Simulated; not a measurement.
Reactions of `[OH][Al]([F])[CH2]CF`.

Computed with an electronic-structure code on PBE0-D4/def2-TZVP structures; ΔE is electronic, products minus reactants. CCSD(T)/CBS adds triple-zeta CCSD(T) − MP2 to the extrapolated MP2 energy (def2 sets, frozen cores). This one scheme is used for every species, atoms too. DFT in def2-TZVPP. Open shells (•) are unrestricted, without spin–orbit coupling. Spin–orbit coupling would lower the free atoms: a little for Al, C, F, O. def2 core potentials past Kr. Bonds to Br, Se, Te are less sure, by a few kJ/mol each and by 10 to 20 or more in all where they break to atoms, as the def2 sets lack core-valence functions. Scalar relativity is left out up to krypton. Each species was taken in one conformer, which may not be the lowest. Close contacts that the SMILES don't draw, and that count in the energies: Cl···Al 2.59 Å in `[OH][Al]([F])[CH2]Cl`.

```tsv
reaction	MP2/CBS(def2) (kJ/mol)	ωB97M-V (kJ/mol)	CCSD(T)/CBS(def2) (kJ/mol)
`[OH][Al]([F])[CH2]CF` + H₂Te → `[OH][Al]([F])[TeH]` + `CCF`	-122	-106	-115
`[OH][Al]([F])[CH2]CF` + `C=CS` → `C=C(S)CF` + `[CH3][Al]([OH])[F]`	-18	-16	-16
`[OH][Al]([F])[CH2]CF` + H₂ → `C[CH2][Al]([OH])[F]` + H–F	-99	-83	-93
`[OH][Al]([F])[CH2]CF` + H₂Se → `[OH][Al]([F])[SeH]` + `CCF`	-121	-110	-117
`[OH][Al]([F])[CH2]CF` + H₂O → `[OH][Al]([OH])[F]` + `CCF`	-131	-128	-129
`[OH][Al]([F])[CH2]CF` + NH₃ → `[NH2][Al]([OH])[F]` + `CCF`	-87	-82	-86
`[OH][Al]([F])[CH2]CF` → Al• + 2 C• + 2 F• + 5 H• + O•	4507	4376	4384
`[OH][Al]([F])[CH2]CF` + `O[SiH2][SiH3]` → `FCO[SiH2][SiH3]` + `[CH3][Al]([OH])[F]`	17	9	14
`[OH][Al]([F])[CH2]CF` + HBr → `[OH][Al]([F])[Br]` + `CCF`	-161	-152	-157
`[OH][Al]([F])[CH2]CF` + HCl → `[OH][Al]([F])[CH2]Cl` + `CF`	45	44	44
```

Largest T1 diagnostic: 0.018, for Al•.

Wall times of runs on species here (2 to 12 atoms): PBE0-D4/def2-TZVPP single point (23 runs), 0.05 to 5.5 s each; PBE0-D4/def2-TZVP vibrational analysis (21 runs), 0.15 s to 6.2 min each. They ran on 2 to 4 threads of various AMD EPYC, Arm Neoverse and Intel Xeon processors (where recorded). Some hosts were shared, so the times are rough. The program was a development build.
